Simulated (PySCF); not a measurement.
Start geometry of `CC#[N]->[Au][C]#N` (Au(NCMe)(CN)) from GFN2-xTB (Å):
```
atom  x, y, z in Å
Au1    0.0830   -0.0759   -2.1122
N2     0.0134   -0.0213   -0.2072
C3    -0.0506   -0.0127    0.9209
C4     0.0876    0.0023    2.3619
H5    -0.9295    0.4641    2.6922
H6     0.8450    0.5484    2.7443
H7     0.0397   -1.0369    2.7397
C8     0.0537    0.0272   -4.0441
N9    -0.0094    0.0352   -5.1212
```

**Question.** What comes out of this run: PySCF, PBE0-D3(BJ)/def2-SVP geometry optimisation, gas phase, def2 core potentials past Kr?

**Answer.** 
```
atom  x, y, z in Å
Au1    0.0381   -0.0009   -2.1971
N2     0.0380   -0.0048   -0.1718
C3     0.0228   -0.0080    0.9801
C4    -0.0001   -0.0129    2.4257
H5    -0.9269    0.4578    2.7841
H6     0.8625    0.5469    2.8148
H7     0.0451   -1.0476    2.7951
C8     0.0306    0.0003   -4.1466
N9     0.0226    0.0000   -5.3100
```

The energy falls by 24.2 kcal/mol over 7 energy and gradient evaluations, the largest force component goes from 0.2658 to 1.4e-04 Eh/bohr, and the atoms move by 0.108 Å rms after alignment. The bond that changes most is Au1–N2 (ends: gold bonded to C and N; nitrogen bonded to Au and C), which lengthens by 0.118 Å. Bonds longer at the end by more than 0.005 Å: 5 of 8; shorter: 2. Among the angles that change most is N2–C3–C4, from 171.3° to 179.8°. Rotational constants go from 128993, 803.6, 802.9 to 155266, 749.0, 748.9 MHz. The orientation of the end geometry is arbitrary; only internal coordinates are fixed.

The run used 117 basis functions and 54 SCF cycles in all.

Not checked by PBE0-D3(BJ)/def2-SVP frequencies.

The PBE0-D3(BJ)/def2-SVP geometry optimisation behind this (9 atoms in its input) took 36 s (wall time) on one thread of Arm Neoverse V2, with a peak memory of 0.47 GiB. The host was shared, so the time is rough.
